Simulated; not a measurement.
The gradient vanishes at this geometry of C3HN.

```xyz
5

N      0.7308     0.0887    -0.8331
C      0.3178    -1.1059    -0.5618
C     -1.1186    -0.3596    -0.1546
C     -0.1348     0.4470     0.3183
H      0.2049     0.9298     1.2313
```
Charge 0, spin multiplicity 1.

Q: Minimum or saddle, according to PBE/def2-TZVP, restricted as run?

A: Minimum. Vibrational wavenumbers (cm⁻¹): 325, 484, 570, 743, 888, 1024, 1412, 1461, 3178. Another start of this set ends 99.4 kcal/mol lower at this level (C#CC#N; C∞v).
